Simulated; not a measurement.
In(CNMe)Cl3 (C₂H₃Cl₃InN). Charge 0, multiplicity 1. Geometry r2SCAN-D4/def2-SVP, basis def2-TZVP.

| run | HOMO (eV) | LUMO (eV) |
| --- | --- | --- |
| A | -7.37 | -2.51 |
| B | -6.98 | -2.69 |
| C | -11.81 | 2.01 |
| D | -11.29 | 0.65 |
| E | -8.43 | -1.67 |
| F | -7.44 | -2.42 |

In the def2 sets In takes a core potential; there is no spin–orbit coupling. LC-ωPBE has ω = 0.4 bohr⁻¹. Another isomer (singlet) lies 0.91 eV lower at PBE0-D4/def2-TZVP; other spin states weren't run for this one.

Q: The runs used B97M-V, HF, LC-ωPBE, PBE, PBE0, r2SCAN. Estimate which is which.

A: A r2SCAN (0 % exact exchange); B PBE (0 % exact exchange); C HF (100 % exact exchange); D LC-ωPBE (range-separated); E PBE0 (25 % exact exchange); F B97M-V (0 % exact exchange). Exact exchange lowers occupied and raises empty levels; among semilocal functionals meta-GGAs tend to open the gap a little, and such runs are hard to tell apart. The gap grows from 4.30 eV (PBE) to 13.82 eV (HF).

Timing: 6 timed runs behind this (inputs of 10 atoms) took 3.7 to 14 s of wall time each (median 5.2 s), on 4 threads of Arm Neoverse V2. Among them: LC-wPBE/def2-TZVP single point, 4 s; B97M-V/def2-TZVP single point, 14 s. This isn't a like-for-like benchmark. The hosts were shared, and the program was a development build.
